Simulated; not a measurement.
## Nudged elastic band run: GeH5

Input file:

```yaml
crystal:
  periodic: [false, false, false]
  atoms:
    - { symbol: Ge, position_ang: [0.000335, 0.0, -0.214662] }
    - { symbol: H, position_ang: [0.000194, 0.0, 1.325923] }
    - { symbol: H, position_ang: [1.452668, 0.0, -0.72674] }
    - { symbol: H, position_ang: [-0.725724, 1.257699, -0.726992] }
    - { symbol: H, position_ang: [-0.725724, -1.257699, -0.726992] }
    - { symbol: H, position_ang: [-0.00015, 0.0, 4.080862] }
magnetization:
  spin_polarized: true
  initial_magnetization: 1
basis:
  gaussian: { orbitals: def2-SVP }
hamiltonian:
  xc: b3lyp
neb:
  order_check: false
  images: 7
  f_tol: 0.03
  max_iterations: 60
  final_atoms:
    - { symbol: Ge, position_ang: [0.00057291, 0.0, -0.61932418] }
    - { symbol: H, position_ang: [-2.734e-05, 0.0, 3.08614685] }
    - { symbol: H, position_ang: [1.47102561, 0.0, -1.10128603] }
    - { symbol: H, position_ang: [-0.73481438, 1.273532, -1.10082025] }
    - { symbol: H, position_ang: [-0.73481438, -1.273532, -1.10082025] }
    - { symbol: H, position_ang: [-0.00034343, 0.0, 3.84750286] }
  initial_path:
    images:
      - { positions_ang: [[0.000335, 0.0, -0.214662], [0.000194, 0.0, 1.325923], [1.452668, 0.0, -0.72674], [-0.725724, 1.257699, -0.726992], [-0.725724, -1.257699, -0.726992], [-0.00015, 0.0, 4.080862]] }
      - { positions_ang: [[0.00025044, 0.0, -0.16099654], [0.00014745, 0.0, 1.44444221], [1.4548994, 0.0, -0.67410728], [-0.7267946, 1.25947425, -0.67429292], [-0.7267946, -1.25947425, -0.67429292], [-0.00010908, 0.0, 3.75064646]] }
      - { positions_ang: [[0.00016588, 0.0, -0.10733108], [0.00010089, 0.0, 1.56296142], [1.4571308, 0.0, -0.62147456], [-0.7278652, 1.2612495, -0.62159385], [-0.7278652, -1.2612495, -0.62159385], [-6.816e-05, 0.0, 3.42043092]] }
      - { positions_ang: [[8.132e-05, 0.0, -0.05366562], [5.434e-05, 0.0, 1.68148063], [1.4593622, 0.0, -0.56884184], [-0.7289358, 1.26302475, -0.56889477], [-0.7289358, -1.26302475, -0.56889477], [-2.725e-05, 0.0, 3.09021538]] }
      - { positions_ang: [[-3.24e-06, 0.0, -1.7e-07], [7.79e-06, 0.0, 1.79999983], [1.46159359, 0.0, -0.51620912], [-0.73000641, 1.2648, -0.51619569], [-0.73000641, -1.2648, -0.51619569], [1.367e-05, 0.0, 2.75999983]] }
      - { positions_ang: [[0.0001408, 0.0, -0.15483117], [-9.9e-07, 0.0, 2.12153659], [1.4639516, 0.0, -0.66247835], [-0.7312084, 1.266983, -0.66235183], [-0.7312084, -1.266983, -0.66235183], [-7.56e-05, 0.0, 3.03187559]] }
      - { positions_ang: [[0.00028484, 0.0, -0.30966217], [-9.78e-06, 0.0, 2.44307334], [1.4663096, 0.0, -0.80874758], [-0.73241039, 1.269166, -0.80850797], [-0.73241039, -1.269166, -0.80850797], [-0.00016488, 0.0, 3.30375135]] }
      - { positions_ang: [[0.00042887, 0.0, -0.46449318], [-1.856e-05, 0.0, 2.76461009], [1.4686676, 0.0, -0.9550168], [-0.73361238, 1.271349, -0.95466411], [-0.73361238, -1.271349, -0.95466411], [-0.00025415, 0.0, 3.5756271]] }
      - { positions_ang: [[0.00057291, 0.0, -0.61932418], [-2.734e-05, 0.0, 3.08614685], [1.47102561, 0.0, -1.10128603], [-0.73481438, 1.273532, -1.10082025], [-0.73481438, -1.273532, -1.10082025], [-0.00034343, 0.0, 3.84750286]] }
```

Launched with:

```bash
$ dft run input.yaml --threads 2 --pin off --max-ram 3072MiB --backend cpu --events-out ev --progress --plain --runs-dir out
```

Output, in part (warnings, iteration lines, the closing report on the highest movable image, with atoms numbered from 0):

```
NEB end point (image 0): max|allowed force component| = 7.064e-3 eV/Å (the criterion of neb.relax_end_points is 1.000e-2)
NEB end point (image 8): max|allowed force component| = 2.516e-3 eV/Å (the criterion of neb.relax_end_points is 1.000e-2)
NEB iter   1: max|band force component| = 2.632e0 eV/Å  barrier→ = 0.1053 eV  barrier← = 0.9337 eV  Δτ_max = 0.2000 Å  (230 SCF iters)
NEB iter   2: max|band force component| = 1.498e0 eV/Å  barrier→ = 0.0188 eV  barrier← = 0.8472 eV  Δτ_max = 0.1365 Å  (183 SCF iters)
NEB iter   3: max|band force component| = 1.170e0 eV/Å  barrier→ = 0.0143 eV  barrier← = 0.8428 eV  Δτ_max = 0.1656 Å  (180 SCF iters)
NEB iter   4: max|band force component| = 7.656e-1 eV/Å  barrier→ = 0.0117 eV  barrier← = 0.8401 eV  Δτ_max = 0.0304 Å  (171 SCF iters)
NEB iter   5: max|band force component| = 2.225e-1 eV/Å  barrier→ = 0.0117 eV  barrier← = 0.8402 eV  CI = image 2  Δτ_max = 0.0337 Å  (159 SCF iters)
NEB iter   6: max|band force component| = 7.196e-2 eV/Å  barrier→ = 0.0121 eV  barrier← = 0.8406 eV  CI = image 2  Δτ_max = 0.0468 Å  (162 SCF iters)
NEB iter   7: max|band force component| = 2.316e-2 eV/Å  barrier→ = 0.0124 eV  barrier← = 0.8408 eV  CI = image 2  Δτ_max = 0.0000 Å  (351 SCF iters)
Total energy: -56590.87418627 eV, -2079.6762676733 hartree
Atom 0 at    -0.000138     0.000000    -0.053998 Å, force    -0.000136     0.000000     0.001598 eV/Å
Atom 1 at    -0.001994    -0.000000     1.503643 Å, force     0.000246     0.000000    -0.011333 eV/Å
Atom 2 at     1.454731     0.000000    -0.560466 Å, force     0.000781    -0.000000     0.000106 eV/Å
Atom 3 at    -0.726570     1.259381    -0.563342 Å, force    -0.000356     0.000584     0.000300 eV/Å
Atom 4 at    -0.726570    -1.259381    -0.563342 Å, force    -0.000356    -0.000584     0.000300 eV/Å
Atom 5 at     0.002139     0.000000     3.248904 Å, force    -0.000179     0.000000     0.009029 eV/Å
Dipole moment:    -0.000057     0.000000    -0.056148 e Å
```

It converged. A vibrational analysis at the climbing image gives one clearly imaginary mode, 211i cm⁻¹: a first-order saddle point.

Final band (atoms are numbered from 1 in the order of the input):

| image | path coordinate (Å) | energy (eV) | Ge1–H2 (Å) | H2–H6 (Å) |
| --- | --- | --- | --- | --- |
| 0 | 0.00 | 0.000 | 1.54 | 2.75 |
| 1 | 0.46 | 0.003 | 1.54 | 2.25 |
| 2 | 0.91 | 0.012 | 1.56 | 1.75 |
| 3 | 1.33 | -0.078 | 1.73 | 1.17 |
| 4 | 1.76 | -0.654 | 2.25 | 0.79 |
| 5 | 2.18 | -0.764 | 2.62 | 0.77 |
| 6 | 2.60 | -0.809 | 2.98 | 0.76 |
| 7 | 3.03 | -0.825 | 3.34 | 0.76 |
| 8 | 3.45 | -0.828 | 3.71 | 0.76 |

Time of the run: 68 s on 2 threads of Intel(R) Xeon(R) Platinum 8259CL CPU @ 2.50GHz (Skylake/Cascade Lake), with other jobs on the host, peak memory 0.16 GiB.
